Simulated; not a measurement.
Problem. Spin polarisation of the 4s1 shell in neutral potassium. Start: [Ar] 4s(up 0.5, down 0.5); electrons of 4s are moved from spin down to spin up, other shells keep equal spins. All-electron calculation, scalar-relativistic Kohn-Sham, PBE, spin-polarised, spherical densities, point nucleus. Program: a radial shooting solver on a logarithmic mesh with Libxc functionals. Estimate the energy gained and the exchange splitting at a moment of 0.75 Bohr magnetons.

Solution. At moment 0.75 the spin-polarisation energy is -0.082 eV and the 4s exchange splitting 0.435 eV, that is 0.580 eV per Bohr magneton; E = -I m^2/4 would give I = 0.584 eV.

Timing: of two timed runs behind this, the shorter took 0.17 s of wall time and the longer 0.18 s, on one thread (processor not recorded).
